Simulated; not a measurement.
Consider the ligand exchange at the Si–O bond: `FCB(Cl)O[SiH3]` + `OC(O)O` → `OC(O)O[SiH3]` + `OB(Cl)CF`.

Calculated with an electronic-structure code (gas phase, PBE0-D4/def2-TZVP geometries, no zero-point term in ΔE). CCSD(T)/CBS is the MP2 limit (def2-TZVPP, def2-QZVPP) plus CCSD(T) − MP2 in def2-TZVPP, frozen cores. Functionals use def2-TZVPP. One conformer a species, not always the lowest.

| level | ΔE (kJ/mol) |
| --- | --- |
| ωB97M-V | 12.0 |
| B2PLYP | 13.6 |
| SCS-MP2/def2-TZVPP | 14.0 |
| CCSD/def2-TZVPP | 13.9 |
| HF/def2-QZVPP | 19.4 |
| MP2/def2-QZVPP | 14.3 |
| SCS-MP2/def2-QZVPP | 15.0 |
| CCSD/CBS(def2) | 15.5 |

(1) What does CCSD(T)/CBS give? (An estimate is asked.)

Largest T1 diagnostic among the species: 0.012.

## Answers

(1) The calculation gave: +14.6 kJ/mol. The listed levels differ from it by -2.6, -1.0, -0.6, -0.7, 4.8, -0.3, 0.4, 0.9 kJ/mol.

In def2-TZVPP, CCSD(T) changes the Hartree–Fock value by −6.0 kJ/mol (the triples alone add −0.9 kJ/mol) and MP2 changes it by −5.9 kJ/mol.

CCSD(T)/CBS has its own doubt, a few kJ/mol and more with outer-core shells, so smaller differences from it don't rank the levels.

Wall times of runs on species here (8 to 11 atoms): PBE0-D4/def2-TZVPP single point (4 runs), 1.9 to 3.2 s each; CCSD(T)/def2-TZVPP single point (4 runs), 45 s to 3.9 min each. They ran on 2 to 4 threads of Arm Neoverse V1 or Arm Neoverse V2. The hosts were shared, and the program was a development build.
